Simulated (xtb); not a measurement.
C2Cl3, doublet, geometry from GFN2-xTB, atoms displaced at random by about 0.06 Å a coordinate; GFN2-xTB (xtb).

A correct input:

The xtb input:
```
$ xtb mol.xyz --gfn 2 --chrg 0 --uhf 1 --ohess --json

# file mol.xyz
5

Cl     2.37387236    -0.29763675     0.07600233
C      0.74946396    -0.74811820     0.13842194
C     -0.38836340    -0.20565619     0.10755764
Cl    -0.59073061     1.57804453    -0.47103483
Cl    -1.77065985    -0.96581615     0.31010155
```

It converges to -17.82047 Eh.

Edit:
```diff
-$ xtb mol.xyz --gfn 2 --chrg 0 --uhf 1 --ohess --json
+$ xtb mol.xyz --gfn 3 --chrg 0 --uhf 1 --ohess --json
```

**Question.** Predict the outcome of the edited job.

**Answer.** --gfn 3 names no method. The program accepts it and gives the same energy as the correct input, -17.82047 Eh, so here the slip does no harm.

Edit:
```diff
-$ xtb mol.xyz --gfn 2 --chrg 0 --uhf 1 --ohess --json
+$ xtb mol.xyz --gfn 2 --chrg 0 --uhf 1 --ohess --charge=0 --json
```

**Question.** What happens when this is run?

**Answer.** An option is misspelt. The program ignores the option; the run is otherwise unchanged.

Edit:
```diff
-$ xtb mol.xyz --gfn 2 --chrg 0 --uhf 1 --ohess --json
+$ xtb mol.xyz --gfn 2 --chrg 0 --uhf 1 --ohess --alpb acetointrile --json
```

**Question.** Predict the outcome of the edited job.

**Answer.** The solvent name is misspelt. The program stops before any SCF cycle: `-1- solv_model_loadInternalParam: solvent: 'acetointrile' is not parametrized`.
